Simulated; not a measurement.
A set of 12 reactions (substitution), with CCSD(T)/CBS values in kJ/mol:

| reaction | ΔE |
| --- | --- |
| `BC(B)C` + `O[SiH3]` → `BC(C)O[SiH3]` + BH₃ | 114.0 |
| `CC[AsH][SiH3]` + `[F][In]([F])[SeH]` → `C[Se][In]([F])[F]` + `C[AsH][SiH3]` | 4.5 |
| `C#COC[SiH3]` + H–F → `C#COCF` + SiH₄ | 51.2 |
| `FC(F)(Cl)Br` + HI → `FC(Cl)(Br)I` + H–F | 5.2 |
| `NC[CH2][ZnH]` + HCl → `Cl[CH2][ZnH]` + CH₃NH₂ | 42.0 |
| `C=[CH][AlH][NH2]` + `N=C[SeH]` → `C=C/N=C\[SeH]` + `[NH2][AlH2]` | 31.6 |
| `FCOC(F)[SiH3]` + `OB(O)[SiH3]` → `OB([SiH3])OCF` + `OC(F)[SiH3]` | 9.2 |
| `CC(C)Cl` + HBr → `CC(Cl)Br` + CH₄ | 22.2 |
| `CC(C)(C)N` + `CS[SiH2]O` → `CO[SiH2]SC` + `CC(C)N` | 66.8 |
| `C=C[CH2][InH][Cl]` + NH₃ → `C=CCN` + `[Cl][InH2]` | 80.2 |
| `O[SiH](O)C[SiH](O)Cl` + H–F → `O[SiH](Cl)CF` + `O[SiH2]O` | 164.8 |
| `CP(C)C` + `O[SiH](O)N[SiH2]F` → `CN([SiH2]F)[SiH](O)O` + `CPC` | 72.1 |

Program: an electronic-structure code. Geometries: PBE0-D4/def2-TZVP. ΔE: electronic, gas phase. CBS: MP2 limit from def2 TZ/QZ plus the TZ coupled-cluster correction, frozen cores. This one scheme is used for every species. DFT in def2-TZVPP. B3LYP here is the variant with VWN-RPA as its local correlation; programs differ in this. def2 core potentials past Kr. For As, Br, I, In, Se outer-core shells are correlated without core-valence functions, which leaves a few kJ/mol of doubt a bond. Scalar relativity is left out up to krypton. Each species was taken in one conformer, which may not be the lowest. Close contacts that the SMILES don't draw, and that count in the energies: Zn···N 2.48 Å in `NC[CH2][ZnH]`.

Question: Give the mean, mean absolute and largest difference (level minus CCSD(T)/CBS, kJ/mol) for: PBE-D4, r2SCAN-D4, B3LYP-D4, ωB97X-V, B2PLYP, PBE, r2SCAN, HF/def2-TZVPP, CCSD/def2-TZVPP, CCSD(T)/def2-TZVPP, HF/def2-QZVPP, MP2/def2-QZVPP, SCS-MP2/def2-QZVPP, HF/CBS(def2). (Estimate.)

Answer: The calculation gave: 
| level | mean | mean absolute | largest |
| --- | --- | --- | --- |
| PBE-D4 | -3.7 | 7.0 | -13.7 |
| r2SCAN-D4 | -1.3 | 6.4 | 26.2 |
| B3LYP-D4 | -5.7 | 8.5 | 16.5 |
| ωB97X-V | -3.7 | 8.8 | 28.4 |
| B2PLYP | -4.3 | 7.5 | -20.8 |
| PBE | -4.9 | 9.9 | -23.1 |
| r2SCAN | -1.7 | 7.3 | 27.5 |
| HF/def2-TZVPP | -8.4 | 21.1 | 53.6 |
| CCSD/def2-TZVPP | -0.8 | 6.7 | 21.7 |
| CCSD(T)/def2-TZVPP | -0.4 | 4.4 | 15.4 |
| HF/def2-QZVPP | -8.5 | 21.1 | 52.5 |
| MP2/def2-QZVPP | 2.1 | 5.8 | -12.3 |
| SCS-MP2/def2-QZVPP | -2.1 | 2.3 | -7.2 |
| HF/CBS(def2) | -8.6 | 21.1 | 52.3 |

The largest T1 diagnostic in the set is 0.015, for `[F][In]([F])[SeH]` (customary mark 0.02).

CCSD(T)/CBS is a level of theory with its own doubt, and the functionals carry their triple-zeta basis error, so these figures describe this set and don't rank the functionals.

Wall-clock times of runs on species here (2 to 16 atoms): PBE-D4/def2-TZVPP single point (46 runs), 0.2 to 14 s each on 2 to 4 threads, plus one NVIDIA H100 GPU for 4 of the runs; r2SCAN-D4/def2-TZVPP single point (46 runs), 0.5 to 17 s each on 2 to 4 threads, plus one NVIDIA H100 GPU for 4 of the runs; MP2/def2-QZVPP single point (33 runs), 4.3 to 46 s each on 2 to 4 threads, plus one NVIDIA H100 GPU for 4 of the runs; PBE0-D4/def2-TZVP vibrational analysis (39 runs), 1.2 s to 5.1 min each on 2 to 4 threads, plus one NVIDIA H100 GPU for one of the runs. They ran on various AMD EPYC, Arm Neoverse and Intel Xeon processors (where recorded). Some hosts and some GPUs were shared, so the times are rough. The program was a development build.
